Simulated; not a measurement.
Correlation energies from several functionals, in hartree. Species: P [Ne] 3s2 3p3; Ca2+ [Ar]; C4+ [He]; Mn+ [Ar] 3d5 4s1; Fr4+ [Hg] 6p3. All-electron calculation, non-relativistic Kohn-Sham, PBE, spin-polarised, spherical densities, point nucleus. Program: a radial shooting solver on a logarithmic mesh with Libxc functionals. Every spin shell is full or empty, so the densities are truly spherical. Functionals are evaluated on that one density, not self-consistently.

functional         P      Ca2+        C4+       Mn+     Fr4+
PW92         -1.1127   -1.5128   -0.17277   -1.9974  -8.8839
VWN5         -1.1184   -1.5199   -0.17369   -2.0075  -8.9199
PZ           -1.1079   -1.5100   -0.17217   -1.9857  -8.8909
Wigner      -0.68831  -0.94684   -0.10707   -1.1265  -4.4537
Chachiyo     -1.0902   -1.4869   -0.16975   -1.9588  -8.7901
PBE         -0.52490  -0.74050  -0.046861   -1.0140  -5.2247
PW91        -0.57626  -0.81191  -0.056918   -1.1079  -5.6107
AM05         -1.0070   -1.3773   -0.15058   -1.8327  -8.3879
OP (B88)    -0.54324  -0.76809  -0.071567  -0.99918  -4.4850
TPSS        -0.53001  -0.74492  -0.047842   -1.0152  -5.2202
r2SCAN      -0.52818  -0.73168  -0.042852   -1.0268  -5.2707
B95         -0.60086  -0.87940  -0.063895   -1.1975  -6.5364
Tao-Mo      -0.47855  -0.68637  -0.032532  -0.95511  -5.1125

Time and hardware: 5 timed runs behind this took 0.11 to 0.44 s of wall time each (median 0.2 s), on one thread (processor not recorded).
